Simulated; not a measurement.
def2 core potentials replace the inner electrons of Te.

B3LYP has the VWN-RPA correlation part, as in Gaussian. 

Z-matrix (Å, degrees):
```
C
F 1 1.3326
F 1 1.3374 2 107.55
F 1 1.3427 2 108.36 3 117.01
Te 1 2.2061 2 113.06 3 -123.92
O 5 2.0061 1 94.37 2 64.34
H 6 0.9700 5 106.82 1 85.17
```
Charge 0, multiplicity 1.

Problem. What is the computed vertical ionisation energy (Delta-SCF), hole reorganisation energy (four-point) and LUMO (B3LYP-D3(BJ)/def2-TZVP // B3LYP-D3(BJ)/def2-SVP run with an electronic-structure code)?

Solution. 
| Property | Result |
|---|---|
| vertical ionisation energy (Delta-SCF) | 9.19 eV |
| hole reorganisation energy (four-point) | 0.810 eV |
| LUMO | -2.60 eV |
